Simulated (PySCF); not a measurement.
Isomers of C6H14OSSi, mass 162.053 u with the commonest isotopes. The calculation used PBE0/pcSseg-1 in PySCF (dipole) on a GFN2-xTB geometry, gas phase. One conformer each, none proved a minimum here; rigid rotors.

Question: Order these by dipole moment, smallest first.
A. `[CH3:1][CH:2]([CH3:3])/[C:4]([SiH3:5])=[CH:6]/[S@:7]([CH3:8])=[O:9]` with C1–C2–C4–Si5 -63°, C4–C6–S7–C8 101°
B. `[CH3:1][CH2:2][O:3][C@@H:4]1[CH2:5][CH2:6][Si@@H:7]([SH:8])[CH2:9]1` with C1–C2–O3–C4 -171°, C2–O3–C4–C5 -71°, C6–Si7–S8–H -62°, O3–C4–C5–C6 -58°, C4–C5–C6–Si7 -26°, C5–C6–Si7–S8 -118°, C6–Si7–C9–C4 32°
C. `[CH3:1][CH2:2][S:3][C@@H:4]1[CH2:5][CH2:6][Si@@H:7]([OH:8])[CH2:9]1` with C1–C2–S3–C4 -72°, C2–S3–C4–C5 -139°, C6–Si7–O8–H 51°, S3–C4–C5–C6 -70°, C4–C5–C6–Si7 -34°, C5–C6–Si7–O8 -111°, C6–Si7–C9–C4 17°
D. `[CH3:1][O:2][Si@@H:3]([SH:4])[CH2:5][CH:6]1[CH2:7][CH2:8][CH2:9]1` with C1–O2–Si3–S4 -179°, O2–Si3–S4–H -22°, O2–Si3–C5–C6 -160°, Si3–C5–C6–C7 -70°, C5–C6–C7–C8 -132°, C6–C7–C8–C9 12°, C7–C8–C9–C6 -12°, C5–C6–C9–C8 132°
E. `[CH3:1][O:2][C@@H:3]1[C@@H:4]([CH3:5])[Si@H:6]1[CH2:7][S:8][CH3:9]` with C1–O2–C3–C4 158°, C4–Si6–C7–S8 165°, Si6–C7–S8–C9 -66°

Answer: E (1.41 D), D (2.77 D), C (2.90 D), B (3.08 D), A (4.25 D).

Question: Order these by rotational constant A, smallest first.
A. `[CH3:1][C:2]([CH3:3])([CH3:4])[C@@H:5]1[CH2:6][O:7][SiH2:8][S:9]1` with C2–C5–C6–O7 -169°, C5–C6–O7–Si8 37°, C6–O7–Si8–S9 -12°, O7–Si8–S9–C5 -11°
B. `[CH3:1][O:2][C@@H:3]1[C@@H:4]([CH3:5])[Si@H:6]1[CH2:7][S:8][CH3:9]` with C1–O2–C3–C4 158°, C4–Si6–C7–S8 165°, Si6–C7–S8–C9 -66°
C. `[CH3:1][CH2:2][S:3][C@@H:4]1[CH2:5][CH2:6][Si@@H:7]([OH:8])[CH2:9]1` with C1–C2–S3–C4 -72°, C2–S3–C4–C5 -139°, C6–Si7–O8–H 51°, S3–C4–C5–C6 -70°, C4–C5–C6–Si7 -34°, C5–C6–Si7–O8 -111°, C6–Si7–C9–C4 17°
D. `[CH3:1][O:2][Si@@H:3]([SH:4])[CH2:5][CH:6]1[CH2:7][CH2:8][CH2:9]1` with C1–O2–Si3–S4 -179°, O2–Si3–S4–H -22°, O2–Si3–C5–C6 -160°, Si3–C5–C6–C7 -70°, C5–C6–C7–C8 -132°, C6–C7–C8–C9 12°, C7–C8–C9–C6 -12°, C5–C6–C9–C8 132°
E. `[CH3:1][CH:2]([CH3:3])/[C:4]([SiH3:5])=[CH:6]/[S@:7]([CH3:8])=[O:9]` with C1–C2–C4–Si5 -63°, C4–C6–S7–C8 101°
F. `[CH3:1][CH2:2][O:3][C@@H:4]1[CH2:5][CH2:6][Si@@H:7]([SH:8])[CH2:9]1` with C1–C2–O3–C4 -171°, C2–O3–C4–C5 -71°, C6–Si7–S8–H -62°, O3–C4–C5–C6 -58°, C4–C5–C6–Si7 -26°, C5–C6–Si7–S8 -118°, C6–Si7–C9–C4 32°

Answer: B (1493 MHz), D (1829 MHz), E (1951 MHz), A (2195 MHz), C (2299 MHz), F (2463 MHz).

Question: Order these by radius of gyration √(Σ m r²/M), largest first.
A. `[CH3:1][CH2:2][S:3][C@@H:4]1[CH2:5][CH2:6][Si@@H:7]([OH:8])[CH2:9]1` with C1–C2–S3–C4 -72°, C2–S3–C4–C5 -139°, C6–Si7–O8–H 51°, S3–C4–C5–C6 -70°, C4–C5–C6–Si7 -34°, C5–C6–Si7–O8 -111°, C6–Si7–C9–C4 17°
B. `[CH3:1][C:2]([CH3:3])([CH3:4])[C@@H:5]1[CH2:6][O:7][SiH2:8][S:9]1` with C2–C5–C6–O7 -169°, C5–C6–O7–Si8 37°, C6–O7–Si8–S9 -12°, O7–Si8–S9–C5 -11°
C. `[CH3:1][O:2][Si@@H:3]([SH:4])[CH2:5][CH:6]1[CH2:7][CH2:8][CH2:9]1` with C1–O2–Si3–S4 -179°, O2–Si3–S4–H -22°, O2–Si3–C5–C6 -160°, Si3–C5–C6–C7 -70°, C5–C6–C7–C8 -132°, C6–C7–C8–C9 12°, C7–C8–C9–C6 -12°, C5–C6–C9–C8 132°
D. `[CH3:1][CH2:2][O:3][C@@H:4]1[CH2:5][CH2:6][Si@@H:7]([SH:8])[CH2:9]1` with C1–C2–O3–C4 -171°, C2–O3–C4–C5 -71°, C6–Si7–S8–H -62°, O3–C4–C5–C6 -58°, C4–C5–C6–Si7 -26°, C5–C6–Si7–S8 -118°, C6–Si7–C9–C4 32°
E. `[CH3:1][CH:2]([CH3:3])/[C:4]([SiH3:5])=[CH:6]/[S@:7]([CH3:8])=[O:9]` with C1–C2–C4–Si5 -63°, C4–C6–S7–C8 101°

Answer: C (2.536 Å), D (2.459 Å), A (2.385 Å), E (2.292 Å), B (2.197 Å).

```csv
SMILES,point group,Ia (u·Å²),Ib (u·Å²),Ic (u·Å²),κ,μa (D),μb (D),μc (D)
CO[Si@@H](S)CC1CCC1,C1,276.30,818.73,988.74,-0.84,0.29,2.75,0.21
CCO[C@@H]1CC[Si@@H](S)C1,C1,205.20,858.28,897.00,-0.97,2.63,1.23,1.02
CO[C@@H]1[C@@H](C)[Si@H]1CSC,C1,338.46,704.59,941.93,-0.62,0.03,0.41,1.35
CC(C)(C)[C@@H]1CO[SiH2]S1,C1,230.24,613.69,719.85,-0.84,1.00,0.90,0.03
CCS[C@@H]1CC[Si@@H](O)C1,C1,219.85,765.67,857.87,-0.92,0.70,0.15,2.81
CC(C)/C([SiH3])=C/[S@](C)=O,C1,259.10,684.06,759.81,-0.89,0.47,4.22,0.16
```

Cost: 6 timed runs behind this (PBE0/pcSseg-1 NMR shielding; inputs of 23 atoms) took 1.8 to 3.2 min of wall time each (median 2.2 min), on one thread of Arm Neoverse N1 or Intel Xeon at 2.5 GHz. The hosts were shared with other jobs, which can slow a run.
